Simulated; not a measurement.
Computed with an electronic-structure code on PBE0-D4/def2-TZVP structures; ΔE is electronic, products minus reactants. CCSD(T)/CBS is the MP2 limit (def2-TZVPP, def2-QZVPP) plus CCSD(T) − MP2 in def2-TZVPP, frozen cores. This one scheme is used for every species. One conformer a species, not always the lowest.

`ClCCCCCl` + `[AlH2][SiH3]` → `[SiH3][AlH][CH2]CCl` + `CCCl`  (formal exchange of groups at a C–C bond)

`ClCCCCCl`:

Cartesian coordinates in Å:
```
Cl 0.872 2.226 1.654
C 1.145 0.463 1.500
C 0.743 -0.062 0.143
C -0.743 0.062 -0.143
C -1.145 -0.463 -1.500
Cl -0.872 -2.226 -1.653
H 0.571 -0.006 2.299
H 2.206 0.305 1.688
H 1.318 0.456 -0.631
H 1.035 -1.117 0.102
H -1.318 -0.456 0.631
H -1.035 1.117 -0.102
H -0.571 0.006 -2.299
H -2.206 -0.305 -1.688
```

`[AlH2][SiH3]`:

Cartesian coordinates in Å:
```
Al -1.271 -0.286 0.534
Si 0.944 0.236 -0.390
H -2.134 0.810 1.294
H -1.861 -1.753 0.374
H 1.985 -0.650 0.208
H 0.970 -0.002 -1.863
H 1.366 1.646 -0.156
```

`[SiH3][AlH][CH2]CCl`:

Z-matrix (Å, degrees):
```
Si
Al 1 2.460
H 1 1.489 2 114.1
H 1 1.493 2 110.4 3 121.3
H 1 1.493 2 110.4 3 -121.3
C 2 1.970 1 119.5 3 179.8
H 2 1.589 1 122.7 3 -0.2
C 6 1.503 2 115.3 1 0.4
H 6 1.097 2 107.5 1 124.1
H 6 1.097 2 107.4 1 -123.1
Cl 8 1.803 6 112.9 2 -179.9
H 8 1.090 6 112.4 2 61.3
H 8 1.090 6 112.4 2 -61.0
```

`CCCl`:

```xyz
8

C    -0.663   -0.441   -0.049
C     0.551    0.451   -0.098
Cl    1.551    0.275    1.373
H    -1.251   -0.310   -0.961
H    -1.294   -0.196    0.806
H    -0.374   -1.491    0.027
H     0.280    1.504   -0.159
H     1.200    0.208   -0.939
```

```csv
level,ΔE (eV)
HF/def2-QZVPP,-0.29
MP2/def2-QZVPP,-0.35
```

(1) What does CCSD(T)/CBS give? (Estimate.)

Largest T1 diagnostic among the species: 0.012.

Results:

(1) The program gave: -0.34 eV. The listed levels differ from it by 0.05, -0.01 eV.

From PBE to PBE0 (25 % exact exchange), in def2-TZVPP and without D4, ΔE moves by +0.04 eV. The D4 term adds +0.03 eV with B3LYP and +0.02 eV with PBE0; it sums over pairs of atoms, weighted by their polarisabilities, and B3LYP, whose exchange is more repulsive, gets the larger term.

B3LYP here is the variant with VWN-RPA as its local correlation; programs differ in this.

CCSD(T)/CBS has its own doubt, a few kJ/mol and more with outer-core shells, so smaller differences from it don't rank the levels.

Wall times of runs on species here (7 to 14 atoms): PBE0-D4/def2-TZVPP single point (4 runs), 1.7 to 4.9 s each on 2 to 4 threads, plus one NVIDIA H100 GPU for one of the runs; PBE0-D4/def2-TZVP relaxation (4 runs), 5.5 to 36 s each on 2 to 4 threads, plus one NVIDIA H100 GPU for one of the runs; MP2/def2-QZVPP single point (3 runs), 4.2 to 37 s each on 2 to 4 threads, plus one NVIDIA H100 GPU for one of the runs; PBE0-D4/def2-TZVP vibrational analysis (3 runs), 44 to 74 s each on 2 threads, plus one NVIDIA H100 GPU for one of the runs. They ran on AMD EPYC 7R13 or Arm Neoverse V1 (where recorded). Some hosts and some GPUs were shared, so the times are rough. The program was a development build.
